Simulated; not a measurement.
Ideal-gas functions of `SB[O][AlH][Cl]` at 500 K and 1 bar, from a frequency run at PBE0-D4/def2-TZVP.

Molar mass 124.34 g/mol, point group C1 (symmetry number 1), electronic degeneracy 1, moments of inertia 76.093, 581.129, 621.51 u Å². Harmonic wavenumbers (cm⁻¹, unscaled): 27, 60, 76, 210, 326, 412, 467, 519, 630, 679, 809, 834, 884, 1131, 1428, 2017, 2606, 2730.

Use S(trans) = R[1.5 ln M + 2.5 ln T − 1.1517]; rotational temperatures θ = 24.2544 K / I; S(rot) = R[ln(√π/σ · √(T³/θAθBθC)) + 1.5]; for each mode x = 1.438777 ν̃/T, S = R[x/(eˣ − 1) − ln(1 − e⁻ˣ)] and H = RT x/(eˣ − 1); 1 cm⁻¹ = 0.0119627 kJ/mol; R = 8.31446 J/(mol·K).

Problem. By hand: the entropy, in J/(mol·K).

Solution. Translation 179.8. Rotation: θ = 0.3187, 0.0417, 0.039 K, giving 126.2. Vibration, mode by mode: 29.56, 22.93, 20.97, 12.63, 9.14, 7.37, 6.46, 5.71, 4.42, 3.95, 2.94, 2.78, 2.48, 1.41, 0.71, 0.17, 0.04, 0.03, in all 133.7. Electronic 0.0. Sum 439.7 J/(mol·K).

Problem. By hand: H − E and G − E in kJ/mol, counted from the electronic energy.

Solution. Zero-point energy ½ × 15845 × 0.0119627 = 94.8; thermal vibration 29.7; translation, rotation and pV give 4 RT = 16.6. H − E = 141.1 kJ/mol, and G − E = 141.1 − 500 × 439.7/1000 = -78.8 kJ/mol.

Vibration gives 30 % of the entropy, 73.5 J/(mol·K) of it from the modes under 150 cm⁻¹: soft modes count most, and the harmonic formula is weakest for them. The sum counts one conformer and one mirror image; others add a mixing term.

Wall-clock times of runs on this molecule (8 atoms): PBE0-D4/def2-TZVP relaxation, 79 s; PBE0-D4/def2-TZVP vibrational analysis, 3.2 min. They ran on 2 threads of Arm Neoverse V1. The hosts were shared, and the program was a development build.
